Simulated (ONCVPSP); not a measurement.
# PBE ONCV dataset for thorium, scalar-relativistic all-electron reference.

ONCVPSP 4.0.1 input, shortened (lines: element, Z, core and valence counts, functional; n l f; lmax; l rc ep ncon nbas qcut; lloc lpopt rc5 dvloc0; l nproj debl; icmod fcfact rcfact), PBE, scalar-relativistic:

```
  Th 90.00   13    5        4      upf
    1    0    2.00
    2    0    2.00
    2    1    6.00
    3    0    2.00
    3    1    6.00
    3    2   10.00
    4    0    2.00
    4    1    6.00
    4    2   10.00
    4    3   14.00
    5    0    2.00
    5    1    6.00
    5    2   10.00
    6    0    2.00
    6    1    6.00
    6    2    2.00
    7    0    1.75
    7    1    0.25
    3
    0    2.80    0.00    4    7    5.30
    1    3.55    0.00    4    9    3.70
    2    4.00    0.00    4    9    4.00
    3    3.85    0.08    5    9    3.30
    4    5    2.35    3.00
    0    2    0.50
    1    2    2.00
    2    1    1.80
    3    2    1.60
    0    0.00    0.00
```

In the f channel the program set the typed energies aside and used -0.152, 1.448 Ha.

Question: Does the generator finish with these settings?

Answer: Yes, a potential is produced and its reference levels are reproduced.

Question: Estimate the cutoffs (Ha) at which the residual kinetic energy of the hardest occupied pseudo-wave falls to 1 and 0.1 mHa per electron.

Answer: 8.1 Ha and 10 Ha. The cutoffs count occupied waves only; projector 2 of the f channel, the hardest unoccupied one, needs 28 Ha at the loose tolerance.

Question: Does the potential have ghost states?

Answer: No bound ghost flagged but for a GHOST(-) flag that falls on a real empty level of the atom; no localised positive-energy state flagged.

Question: Tests: 6s2 6p6 6d2 7s2 7p0; 6s2 6p6 6d2 7s1 7p0; 6s2 6p6 6d2 7s0 7p0; 6s2 6p6 6d2 7s1 7p1. Which has the largest error in its energy relative to the reference configuration, and how large is it?

Answer: 6s2 6p6 6d2 7s0 7p0, with -10 meV (all-electron minus pseudo) on +18.27 eV.

Time and hardware: the ONCVPSP run behind this took 4.8 s (wall time) on one thread (processor not recorded). The command was `oncvpsp.x < Th.dat > Th.out`.
